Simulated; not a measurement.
Values are calculated unless marked as measured or tabulated.
C+, configuration [He] 2s1.5 2p1 3d0.5 (fractional occupations, a model configuration).

Level of theory: scalar-relativistic Kohn-Sham, AM05, spin-polarised, spherical densities, point nucleus; open shells are filled with parallel spins first (a radial shooting solver on a logarithmic mesh with Libxc functionals).

Energy parts (Ry):
total: -73.40607
kinetic: 73.13451
electron-nucleus: -165.78609
Hartree: 27.98883
exchange-correlation: -8.74331

Orbitals (lengths in bohr, moments of r in powers of bohr; <r^-3> diverges for s and p1/2; r(90%) holds 90 % of the orbital's charge):
orbital  occ.  eigenvalue (Ry)  r(90%)   <r^-3>
1s up       1        -21.52103   0.488        -
1s down     1        -21.45222   0.486        -
2s up       1         -2.27654    2.19        -
2s down   0.5         -2.02577    2.28        -
2p up       1         -1.63866    2.30    2.551
2p down     0         -1.39407    2.46    2.378
3s up       0         -0.51356    6.64        -
3p up       0         -0.39655    7.52   0.2807
3d up     0.5         -0.27467    8.47  0.02255

The highest occupied level is 3d up at -3.737 eV. The configuration is held as typed, so some empty levels lie below it. The density falls to 0.001 e/bohr^3 at r = 3.26 bohr.

Run on one thread of a shared host, so times are rough (Arm Neoverse N1): 0.16 s of CPU time, 0.16 s wall, 14 iterations on 2546 mesh points.
